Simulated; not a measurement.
Input (CCSD(T)/STO-3G):

Input:
```yaml
crystal:
  periodic: [false, false, false]
  atoms:
    - {symbol: Ga, position_ang: [-0.00000000, -0.00000000, -0.79294171]}
    - {symbol: Cl, position_ang: [0.00000000, 0.00000000, 1.44595253]}
basis:
  gaussian:
    orbitals: STO-3G
magnetization: {spin_polarized: false}
correlation: {method: ccsd_t, electrons: outside_noble_gas}
```

Output:

```
Functional definition: HF
integrals: 0.00 GiB planned
268 factors; integrals over basis functions are off by at most 1.6e-5 eV
mean field: 0.07 GiB planned
mean field evaluation 1: about -64094.3713 eV, gradient 1.1e1 eV
mean field evaluation 2: about -64094.3793 eV, gradient 1.1e1 eV
mean field evaluation 4: about -64095.5079 eV, gradient 2.0e0 eV
mean field evaluation 8: about -64095.5934 eV, gradient 1.9e-1 eV
mean field evaluation 16: about -64095.7020 eV, gradient 1.2e0 eV
mean field evaluation 32: about -64095.7553 eV, gradient 2.6e-3 eV
mean field evaluation 64: about -64095.5816 eV, gradient 1.3e0 eV
mean field evaluation 96: about -64095.7549 eV, gradient 1.9e-1 eV
mean field evaluation 128: about -64095.7486 eV, gradient 3.2e-1 eV
mean field evaluation 160: about -64095.7440 eV, gradient 6.8e-1 eV
mean field evaluation 192: about -64095.7093 eV, gradient 4.6e-6 eV
mean field -64095.75527816 eV, -2355.4755608090 hartree, gradient 6.4e-6 eV, S^2 0.000000; 13 other end points of the search recorded, 0 dependent functions left out; unrestricted orbitals would lower it
mean field evaluation 224: about -64095.7361 eV, gradient 2.2e-1 eV
mean field evaluation 256: about -64095.7093 eV, gradient 1.9e-4 eV
mean field evaluation 288: about -64099.0947 eV, gradient 7.6e-3 eV
mean field evaluation 320: about -64095.5535 eV, gradient 9.5e-1 eV
mean field evaluation 352: about -64099.0918 eV, gradient 5.1e-2 eV
mean field evaluation 384: about -64099.0790 eV, gradient 1.1e-4 eV
mean field evaluation 416: about -64095.7093 eV, gradient 1.9e-4 eV
mean field evaluation 448: about -64095.7093 eV, gradient 6.3e-7 eV
determinant -64095.75527816 eV, -2355.4755608090 hartree, with singles and doubles -64096.79772187 eV, -2355.5138699087 hartree
determinant -64095.70932384 eV, -2355.4738720191 hartree, with singles and doubles -64096.75231048 eV, -2355.5122010708 hartree
determinant -64095.63896948 eV, -2355.4712865440 hartree, with singles and doubles -64096.70721851 eV, -2355.5105439717 hartree
determinant -64095.75527816 eV, -2355.4755608090 hartree, with singles and doubles -64096.79760560 eV, -2355.5138656358 hartree
determinant -64095.70932384 eV, -2355.4738720191 hartree, with singles and doubles -64096.75219937 eV, -2355.5121969877 hartree
determinant -64095.63896948 eV, -2355.4712865440 hartree, with singles and doubles -64096.70709654 eV, -2355.5105394894 hartree
determinant -64095.70932384 eV, -2355.4738720191 hartree, with singles and doubles -64096.75231045 eV, -2355.5122010699 hartree
determinant -64095.70932384 eV, -2355.4738720191 hartree, with singles and doubles -64096.75219937 eV, -2355.5121969876 hartree
mean field evaluation 480: about -64095.7455 eV, gradient 1.1e-2 eV
unrestricted determinant -64099.09473676 eV, -2355.5982836490 hartree, S^2 1.0042
19 core orbitals not correlated, not the lowest: weight in the atoms' cores, before any rotation towards them, 0.646 or more for the frozen orbitals, at most 0.451 for the correlated occupied ones
reference -64095.75527816 eV, -2355.4755608090 hartree; 5, 5 occupied and 3, 3 virtual orbitals, 268 factors
second order -0.71655946 eV of doubles, -0.00000000 eV of singles
coupled cluster: 0.04 GiB planned
cycle   1  -1.04232814 eV  change   -7.0e-7 eV  update   1.0e-6
perturbative correction -0.04222505 eV, -0.0015517418 hartree
WARN: the method's energy lies above the unrestricted determinant's, so it is not that of the lowest state
Total energy: -64096.83983134 eV, -2355.5154174032 hartree
```

The program attaches cautions to this result: above unrestricted.
